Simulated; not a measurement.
The numbers below are computed, except where a source is named.
Species: Fm LVII. Configuration: [Kr] 4d8. Level of theory: scalar-relativistic Kohn-Sham, LDA (Slater exchange, VWN5 correlation), spin-polarised, spherical densities, finite nucleus; open shells are filled with parallel spins first (spin-orbit coupling, left out, can overturn this in heavy ions); Fermi nuclear charge, rms radius 5.89 fm (estimated from 0.836 A^(1/3) + 0.57 fm) (a radial shooting solver on a logarithmic mesh with Libxc functionals).

Normalised radial functions P(r) = r R(r), r in bohr:

| r | 4s up |
|---|---|
| 0.0009054 | 0.3922 |
| 0.001298 | 0.4770 |
| 0.001845 | 0.5633 |
| 0.002645 | 0.6425 |
| 0.003791 | 0.6892 |
| 0.00539 | 0.6672 |
| 0.007726 | 0.5256 |
| 0.01099 | 0.2243 |
| 0.01575 | -0.2525 |
| 0.02239 | -0.7653 |
| 0.03209 | -1.0202 |
| 0.046 | -0.5823 |
| 0.06541 | 0.5490 |
| 0.09375 | 1.4511 |
| 0.1333 | 0.6639 |
| 0.1911 | -1.4857 |
| 0.2717 | -2.3259 |
| 0.3894 | -1.1848 |
| 0.5582 | -0.2010 |
| 0.7936 | -0.0091 |

4s up: eigenvalue -4534.3 eV, 3 radial nodes at r = 0.0132, 0.0560, 0.150 bohr, <r> = 0.262 bohr, 90 % of the charge inside 0.372 bohr.

The run behind this needed 0.19 s (wall time) on one thread (processor not recorded).
